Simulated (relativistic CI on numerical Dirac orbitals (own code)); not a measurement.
**Electric-dipole transitions in Th¹²⁺**

These numbers are calculated, not measured: Dirac-Coulomb-Breit CI, orbitals from a KLI potential per configuration, model QED, unscaled Slater integrals (own radial code, finite nucleus).

CI space (outside the closed core [Kr] 4d10 4f14): 5s2.5p6.5d10, 5s2.5p6.5d9.5f, 5s2.5p6.5d9.6s, 5s2.5p6.5d9.6p, 5s2.5p6.5d9.5g, 5s2.5p5.5d10.5f, 5s2.5p6.5d9.6d, 5s2.5p6.5d9.7s, 5s2.5p6.5d9.7p, 5s2.5p5.5d10.5g, 5s2.5p6.5d9.6f, 5s2.5p5.5d10.6s, 5s.5p6.5d10.5f, 5s2.5p6.5d9.7d, 5s2.5p6.5d9.8s, 5s2.5p6.5d9.8p, 5s2.5p6.5d9.6g, 5s2.5p5.5d10.6p, 5s.5p6.5d10.5g. Double excitations out of closed p, d and f shells are left out; levels of such configurations are missing from the list, as are those of other unlisted configurations, and high levels can miss mixing partners.

```csv
λ vac (nm),Lower,Upper,A (s⁻¹),gf,Branching (%)
8.6161,5s2.5p6.5d9.6s 1D_2 [5],5s2.5p5.5d10.6s 3P°_1 [183],9.69e+11,3.23e+00,74.8
10.140,5s2.5p6.5d10 1S_0 [1],5s2.5p6.5d9.5f 1P°_1 [37],3.15e+12,1.46e+01,99.9
11.849,5s2.5p6.5d9.6p 3P°_2 [6],5s2.5p5.5d10.6p 3P_1 [134],5.06e+11,3.20e+00,88.7
11.872,5s2.5p6.5d9.6s 3D_3 [2],5s2.5p5.5d10.6s 3P°_2 [87],4.21e+11,4.45e+00,84.6
11.888,5s2.5p6.5d9.6p 3F°_4 [13],5s2.5p5.5d10.6p 3D_3 [158],4.26e+11,6.32e+00,72.4
11.894,5s2.5p6.5d9.5f 3H°_5 [14],5s2.5p5.5d10.5f 3G_4 [160],3.19e+11,6.09e+00,64.4
11.896,5s2.5p6.5d9.5f 3H°_6 [15],5s2.5p5.5d10.5f 3G_5 [159],2.85e+11,6.65e+00,60.7
11.909,5s2.5p6.5d9.6p 3F°_3 [7],5s2.5p5.5d10.6p 3D_2 [135],4.47e+11,4.75e+00,82.3
17.592,5s2.5p6.5d9.5f 3H°_4 [28],5s2.5p6.5d9.5g 3I_5 [106],1.95e+11,9.93e+00,95.7
17.669,5s2.5p6.5d9.5f 3H°_5 [14],5s2.5p6.5d9.5g 3I_6 [83],1.91e+11,1.16e+01,95.7
17.755,5s2.5p6.5d9.5f 3H°_6 [15],5s2.5p6.5d9.5g 3I_7 [82],2.00e+11,1.41e+01,100.0
17.948,5s2.5p6.5d9.5f 1H°_5 [32],5s2.5p6.5d9.5g 3I_6 [107],1.96e+11,1.23e+01,98.8
18.154,5s2.5p6.5d9.5f 3G°_5 [23],5s2.5p6.5d9.5g 3H_6 [89],1.71e+11,1.10e+01,87.1
28.469,5s2.5p6.5d9.6p 3F°_2 [8],5s2.5p6.5d9.6d 3G_3 [49],5.93e+10,5.04e+00,76.3
28.758,5s2.5p6.5d9.6p 3F°_3 [7],5s2.5p6.5d9.6d 3G_4 [39],6.04e+10,6.74e+00,78.8
33.689,5s2.5p6.5d9.6d 3G_4 [39],5s2.5p6.5d9.6f 3H°_5 [70],6.12e+10,1.15e+01,95.4
35.180,5s2.5p6.5d9.6d 3G_5 [43],5s2.5p6.5d9.6f 3H°_6 [72],5.97e+10,1.44e+01,100.0
36.964,5s2.5p6.5d9.6s 3D_3 [2],5s2.5p6.5d9.6p 3F°_4 [13],2.29e+10,4.22e+00,100.0
37.076,5s2.5p6.5d9.6s 1D_2 [5],5s2.5p6.5d9.6p 3F°_3 [29],2.37e+10,3.42e+00,98.1
37.514,5s2.5p6.5d9.6p 3F°_4 [13],5s2.5p6.5d9.6d 3G_5 [43],3.70e+10,8.58e+00,71.6
```

Terms are leading LS components. Brackets give the number of a level in order of energy, since labels repeat. The list gives strong lines, with weight on those to low levels, without lines whose two gauges differ by over a factor of 2.5, among the lowest 191 of 211 levels, so that lines to higher ones, which can be the strongest, are missing. Levels whose partners in the same complex of configurations lie outside the list can be far off, and so can their lines. Rates are taken at the computed energies, electric ones in the length gauge.

At this charge transitions that keep the count of f electrons are usually good to a few per cent. Levels and lines within the n = 5 or 6 shells can be off by up to 10 % or somewhat more, and those that change n by about 2 %, since core polarisation is missing. Levels that differ in their count of f electrons can be misplaced by several ten thousand cm⁻¹, since the correlation energy of f electrons is missing or only estimated; rates across such gaps can be off by orders of magnitude.

LS names give the leading component of a level, which can be under half, so a name can repeat, a term be missing and a line seem to break the LS rules.

Run time: the calculation behind this needed 2.8 s of wall time on one thread of Intel Xeon Platinum 8375C (Ice Lake). The host was shared, so the time is rough.
